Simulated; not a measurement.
Isoelectronic series with 85 electrons, all held in the configuration [Hg] 6p5, which need not be the ground one along the series. Calculated with a radial shooting solver on a logarithmic mesh with Libxc functionals: scalar-relativistic Kohn-Sham, PBE, spin-polarised, spherical densities, finite nucleus; open shells are filled with parallel spins first (spin-orbit coupling, left out, can overturn this in heavy ions); Fermi nuclear charge, rms radius of each element as measured or else 0.836 A^(1/3) + 0.57 fm. Total energies (hartree) and mean radii <r> (bohr):

| ion | E (hartree) | 6p down | 6p up |
|---|---|---|---|
| At | -22859.9425 | 2.646 | 2.625 |
| Fr2+ | -24247.4488 | 2.151 | 2.145 |
| Ra3+ | -24961.1417 | 1.996 | 1.992 |
| Ac4+ | -25688.4906 | 1.872 | 1.869 |
| Th5+ | -26428.8408 | 1.767 | 1.765 |
| Pa6+ | -27183.6461 | 1.678 | 1.676 |
| U7+ | -27951.3656 | 1.600 | 1.599 |
| Np8+ | -28734.3546 | 1.531 | 1.530 |
| Pu9+ | -29530.3384 | 1.469 | 1.468 |
| Am10+ | -30341.4847 | 1.413 | 1.412 |
| Cm11+ | -31167.9629 | 1.362 | 1.361 |
| Bk12+ | -32008.8563 | 1.315 | 1.315 |
| Cf13+ | -32864.7065 | 1.272 | 1.272 |
| Es14+ | -33736.1163 | 1.233 | 1.232 |
| Fm15+ | -34622.9387 | 1.196 | 1.195 |

Estimate the row of Rn+.

Answer. E (hartree) -23546.9582; 6p down 2.353; 6p up 2.343.

Cost: 16 timed runs behind this took 0.16 to 0.18 s of wall time each (median 0.17 s), on one thread (processor not recorded).
